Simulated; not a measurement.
**Reading a saddle point**

A first-order saddle point of C2H8AlN, closed shell, PBE0-D4/def2-TZVP, with one imaginary mode of 365i cm⁻¹:

Al1  (0.164, -1.077, 0.672)
C2  (1.090, 0.644, -0.217)
H3  (0.624, -2.362, -0.134)
H4  (0.387, -0.809, 2.220)
N5  (-1.622, -0.488, 0.240)
C6  (-0.998, 0.283, -0.658)
H7  (1.189, 0.961, -1.254)
H8  (1.050, 1.513, 0.439)
H9  (2.023, 0.101, 0.007)
H10  (-2.013, 0.064, 0.998)
H11  (-0.743, -0.189, -1.604)
H12  (-1.150, 1.359, -0.709)
(Å)

Program: an electronic-structure code. Basis: def2-TZVPP and def2-QZVPP. Cores are frozen in the correlated methods. Extrapolation: Hartree–Fock as exp(−7.88 √X), correlation as X^−2.97.

Which contacts change along the imaginary mode, and what lies on either side? (Judge from chemistry; the calculation decides.)

Computed: The step is CH₅Al ([CH3][AlH2]) + CH₃N ([CH2][NH]) → C₂H₈AlN ([CH3][CH2][NH][AlH2]), with the molecules in contact on both sides. Shortening one way: Al1–N5, C2–C6; lengthening the same way: Al1–C2.
| pair | one side (Å) | saddle (Å) | other side (Å) |
| --- | --- | --- | --- |
| Al1–N5 | 2.03 | 1.93 | 1.77 |
| C2–C6 | 3.35 | 2.16 | 1.52 |
| Al1–C2 | 1.98 | 2.15 | 3.94 |

Which side is lower, and how far does the saddle lie above each? (Judge from chemistry; the value comes from the calculation.)

The calculation gives: The side with Al1–N5, C2–C6 short is lower by 69.4 kJ/mol; the saddle lies 191.4 kJ/mol above it and 121.9 kJ/mol above the other (CCSD(T) at an estimated basis limit (MP2 extrapolated from triple and quadruple zeta, plus CCSD(T) − MP2 in triple zeta); electronic energies).

T1 diagnostic: at most 0.016.

Labels in which every atom is bracketed show which atoms are joined, not bond orders.

For scale, one of the runs: CCSD(T)/def2-TZVPP, 247 basis functions, launched by `dft run in.yaml --threads 4 --pin off --events-out ev --progress --plain --max-ram 9574MiB`. Time: 78 s of wall clock on 4 CPU threads of an Arm Neoverse V2; the host was shared. Peak host memory: 5 GiB.
